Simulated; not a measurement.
Values are calculated unless marked as measured or tabulated.
All-electron atom: Pu3+ in [Hg] 5f5 6p5.75 6f0.25 (fractional occupations, a model configuration). Code: a radial shooting solver on a logarithmic mesh with Libxc functionals. Model: Dirac Kohn-Sham, OLYP, spin-unpolarised, spherical densities, point nucleus; open shells fill j = l - 1/2 first.

Spin-orbit splittings of the eigenvalues, e(l+1/2) - e(l-1/2), with zeta = 2 splitting/(2l+1) and mean radii in bohr:

| shell | occ. | splitting (eV) | zeta (eV) | <r> j=l-1/2 | <r> j=l+1/2 |
|---|---|---|---|---|---|
| 2p | 6 | 4264 | 2843 | 0.04412 | 0.05463 |
| 3p | 6 | 988.4 | 659.0 | 0.1336 | 0.1525 |
| 3d | 10 | 198.2 | 79.27 | 0.1313 | 0.1368 |
| 4p | 6 | 260.8 | 173.9 | 0.3068 | 0.3439 |
| 4d | 10 | 47.65 | 19.06 | 0.3396 | 0.3505 |
| 4f | 14 | 12.67 | 3.620 | 0.3375 | 0.3429 |
| 5p | 6 | 63.49 | 42.33 | 0.6633 | 0.7427 |
| 5d | 10 | 9.466 | 3.786 | 0.8259 | 0.8537 |
| 5f | 5 | 1.154 | 0.3296 | 1.268 | 1.300 |
| 6p | 5.75 | 10.83 | 7.217 | 1.547 | 1.763 |
| 6f | 0.25 | 0.06580 | 0.01880 | 4.886 | 4.929 |

Cost: the calculation behind this took 0.22 s of wall time on one thread of Arm Neoverse V2. The host was shared, so the time is rough.
